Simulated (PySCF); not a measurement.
# Checking a proposed structure

A compound C6H11NOSi gives the data below (simulated from a calculation) and was assigned the structure `C[SiH2]OC/C=C/CC#N`.

$^{13}$C{$^{1}$H} NMR (computed): δ 150.1 (C), 121.7 (CH), 118.1 (C), 58.2 (CH3), 11.3 (CH3), 6.7 (CH2).

$^{1}$H NMR (400 MHz, computed): δ 6.06 (t, 1H), 4.45 (m, 2H), 3.99 (s, 3H), 1.10 (m, 3H), 1.04 (m, 2H).

Theoretical values (PySCF 2.14): shieldings: GIAO PBE0/pcSseg-1, structure optimised with GFN2-xTB. One averaged value for each set of equivalent atoms, non-relativistic, no solvent, a single conformation.

δ = σ(ref) − σ, references computed at the same level: TMS for $^{1}$H and $^{13}$C.

(1) Compare with the shifts computed for the proposed structure, pairing carbons in order of shift.

(2) Which isomer fits?

## Answers

(1) Atoms are numbered as in `[CH3:1][SiH2:2][O:3][CH2:4]/[CH:5]=[CH:6]/[CH2:7][C:8]#[N:9]` (H(Xn): hydrogen on atom n).

```json
{"atom": "C5", "computed for proposal": "144.5", "given list": "150.1", "difference": "-5.6"}
{"atom": "C6", "computed for proposal": "129.3", "given list": "121.7", "difference": "+7.6"}
{"atom": "C8", "computed for proposal": "121.4", "given list": "118.1", "difference": "+3.3"}
{"atom": "C4", "computed for proposal": "69.6", "given list": "58.2", "difference": "+11.4"}
{"atom": "C7", "computed for proposal": "22.9", "given list": "11.3", "difference": "+11.6"}
{"atom": "C1", "computed for proposal": "-2.7", "given list": "6.7", "difference": "-9.4"}
```

The rms difference is 8.7 ppm and the largest +11.6 ppm at C7 (allylic sp3 CH2). The carbon types in order of shift don't match either: CH, CH, C, CH2, CH2, CH3 for the proposal against C, CH, C, CH3, CH3, CH2 in the data. The proposal doesn't fit.

(2) `C(=C/[SiH2]CC)(/C#N)OC`.

1. Carbon types of the structure: 2 × C, 1 × CH, 1 × CH2, 2 × CH3, leaving 2 H on heteroatoms.
2. δC 150.1: alkene carbon bearing oxygen; an sp2 carbon further deshielded by the attached heteroatom.
3. δC 121.7: β carbon of an enol-ether or enamine type C=C.
4. δC 118.1: nitrile carbon; typical of a nitrile.
5. δC 58.2: methyl carbon bonded to O; pulled downfield by the heteroatom.

Other isomers checked: CC(C)O[SiH2]/C=C/C#N (rms 12.2 ppm).

The data come from this structure; uniqueness wasn't tested.

Shifts are as computed. Against solution values, carbons near 30 ppm lie about +3 ppm off and those near 130 ppm about +5 ppm. Of 1309 compounds with measured shifts, 239 miss one by over three times the rms of a fit or turn the order of signals round; such compounds aren't used in these exercises. Multiplicities follow the n + 1 count of equivalent neighbours, as no J values were calculated; m marks all less simple cases, F and P coupling included.

Run times: 3 timed runs behind this (PBE0/pcSseg-1 NMR shielding; inputs of 20 atoms) needed 23 to 80 s of wall time each, on one thread of various AMD EPYC, Arm Neoverse and Intel Xeon processors. The hosts were shared with other jobs.
